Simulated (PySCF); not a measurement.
Computed with PBE0-D3(BJ)/def2-TZVP // PBE0-D3(BJ)/def2-SVP (PySCF). Gas-phase values, no solvent. One relaxed conformer stands for a flexible species; it need not be the lowest. Excitations are Tamm–Dancoff values on a coarser integration grid. The basis has no diffuse functions, so Rydberg states are missing or too high.

Reference species (SMILES): `N#C[SiH2][Si]([SiH3])([SiH3])[SiH3]` (neutral, multiplicity 1).

```json
{
 "S1–T1 gap (TDA)": "0.75 eV",
 "LUMO": "-1.04 eV",
 "HOMO–LUMO gap": "7.25 eV"
}
```

After one change: the S1–T1 gap (TDA) drops by 0.29 eV; the LUMO increases by 0.45 eV; the HOMO–LUMO gap falls by 0.49 eV.

Problem. Which change was made? The new species is one of these.
A) `N[SiH2][Si]([SiH3])([SiH3])[SiH3]`
B) `[SiH3][Si]([SiH3])([SiH3])[SiH2]Cl` (Si–Si–Si–Cl torsion 59°)
C) `F[SiH2][Si]([SiH3])([SiH3])[SiH3]` (F–Si–Si–Si torsion 180°)
D) `[SiH3][Si]([SiH3])([SiH3])[SiH2]Br` (Si–Si–Si–Br torsion 59°)

Solution. A, `N[SiH2][Si]([SiH3])([SiH3])[SiH3]`
